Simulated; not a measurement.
Values are calculated unless marked as measured or tabulated.
Problem. Level of theory: scalar-relativistic Kohn-Sham, LDA (Slater exchange, Perdew-Wang correlation), spin-polarised, spherical densities, finite nucleus; open shells are filled with parallel spins first (spin-orbit coupling, left out, can overturn this in heavy ions); Fermi nuclear charge, rms radius of each element as measured or else 0.836 A^(1/3) + 0.57 fm (a radial shooting solver on a logarithmic mesh with Libxc functionals). Response by self-consistent Sternheimer equations with the Hartree and adiabatic LDA kernel, the relativistic mass of each level held fixed and spin-orbit coupling left out. For heavy and open-shell atoms this level of theory can miss by tens of per cent. Estimate the static dipole polarisabilities of No3+ ([Rn] 5f13) and Rn ([Rn]) and the C6 coefficients of the three pairs.

Solution. alpha = 6.244 and 35.63 bohr^3; C6 = 43.21 (No3+-No3+), 121.0 (No3+-Rn), 440.4 (Rn-Rn) hartree bohr^6.

Time and hardware: of two timed runs behind this, the shorter needed 3.7 s of wall time and the longer 3.8 s, on one thread (processor not recorded).
